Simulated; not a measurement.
`CCB(N)S` + H₂S → `CCB(S)S` + NH₃  (ligand exchange at a B–N bond)

Calculated with an electronic-structure code (gas phase, PBE0-D4/def2-TZVP geometries, no zero-point term in ΔE). CCSD(T)/CBS adds triple-zeta CCSD(T) − MP2 to the extrapolated MP2 energy (def2 sets, frozen cores). This one scheme is used for every species. DFT in def2-TZVPP. B3LYP here is the variant with VWN-RPA as its local correlation; programs differ in this. HSE06 is defined as in plane-wave codes. One conformer a species, not always the lowest.

(1) Is it downhill or uphill in electronic energy at CCSD(T)/CBS, and by how much? (Best estimate.)

(2) What do these levels give: B97M-V, PBE0-D4, r2SCAN0-D4, HSE06-D4, BHLYP-D4, ωB97X-V, revPBE, B3LYP, HSE06, HF/def2-SVP, CCSD/def2-SVP, HF/def2-QZVPP? (Best estimate.)

(3) What do rigid-rotor, harmonic-oscillator terms from PBE0-D4/def2-TZVP frequencies (298.15 K, 1 bar) make of the CCSD(T)/CBS value? (Best estimate.)

Largest T1 diagnostic among the species: 0.012.

## Answers

(1) The program gave: Uphill: ΔE = +36.7 kJ/mol.

(2) The program gave: B97M-V 34.0, PBE0-D4 35.3, r2SCAN0-D4 38.4, HSE06-D4 35.1, BHLYP-D4 43.3, ωB97X-V 41.1, revPBE 32.6, B3LYP 44.8, HSE06 37.5, HF/def2-SVP 58.6, CCSD/def2-SVP 48.0, HF/def2-QZVPP 53.1 kJ/mol.

(3) Computed: ΔZPE = +5.0 kJ/mol, ΔH = +42.3 kJ/mol, ΔS = 1 J/(mol·K), ΔG = +42.1 kJ/mol. Modes under 50 cm⁻¹ make the entropy rough.

The D4 term adds −4.7 kJ/mol with B3LYP and −2.4 kJ/mol with PBE0; it sums over pairs of atoms, weighted by their polarisabilities, and B3LYP, whose exchange is more repulsive, gets the larger term. Leaving LDA and LC-ωPBE aside and taking each functional with its dispersion term where it has one, the values, not all of them listed here, spread over 17.6 kJ/mol, from revPBE-D4 to CAM-B3LYP-D4. LDA lies +7.3 kJ/mol from PBE without D4. At CCSD(T), def2-SVP lies +8.4 kJ/mol from the extrapolated value and def2-TZVPP +1.7 kJ/mol.

Wall times of runs on species here (3 to 13 atoms): revPBE-D4/def2-TZVPP single point (4 runs), 0.15 to 2.6 s each; PBE-D4/def2-TZVPP single point (4 runs), 0.2 to 3.3 s each; B3LYP-D4/def2-TZVPP single point (4 runs), 0.25 to 7 s each; wB97X-V/def2-TZVPP single point (4 runs), 0.45 to 10 s each; PBE0-D4/def2-TZVP relaxation (4 runs), 0.6 to 33 s each; CCSD(T)/def2-TZVPP single point (4 runs), 0.3 s to 3.8 min each. They ran on 2 to 4 threads of AMD EPYC 7R13 or Arm Neoverse V1 (where recorded). Some hosts were shared, and the program was a development build.
